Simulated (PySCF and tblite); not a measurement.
Results of a calculation; reference values are marked as such.
C5H11AlS, numbered as in [CH3:1][Al:2]1[CH2:3][CH2:4][CH2:5][CH2:6][S:7]1.

Free energies: PBE0-D3(BJ)/pcSseg-1 on GFN2-xTB structures plus GFN2-xTB thermal terms, symmetry and mirror images included. Conformers within 3 kcal/mol (GFN2-xTB free energy) were kept, 10 at most. Run with PySCF (density fitting) and tblite.

The 6-ring runs over atoms 2–3–4–5–6–7. Of a mirror pair one member is shown.

```json
{"conformer": "1", "shape": "6-ring twist-boat (ring torsions 73, -39, -49, 74, -30, -29°)", "symmetry": "C1 (pair)"}
{"conformer": "2", "shape": "6-ring half-chair (ring torsions 51, -86, 73, -31, 8, -18°)", "symmetry": "C1 (pair)"}
```

Which of these conformers is the most populated at 298.15 K, and with what share?

Conformer 2, about 100 %.

Give the DFT energies and free energies relative to the lowest, and all weights.


```csv
conformer,shape,E(DFT) kcal/mol,G(298.15 K) kcal/mol,weight %
1,"6-ring twist-boat (ring torsions 73, -39, -49, 74, -30, -29°)",3.89,4.14,0.1
2,"6-ring half-chair (ring torsions 51, -86, 73, -31, 8, -18°)",0.00,0.00,99.9
```

How does its share change from 250 K to 373.15 K?

From 100 % to 100 %; the mixing entropy goes from 1.38 to 1.43 cal/(mol K).


Conformer gaps in pcSseg-1 on xTB geometries can be 2 kcal/mol off for S=O, P=O and other polar bonds.

The run behind this (18 atoms in its input) took 3.4 min of wall time on one thread of Intel Xeon at 2.5 GHz. The host was shared with other jobs, which can slow a run.
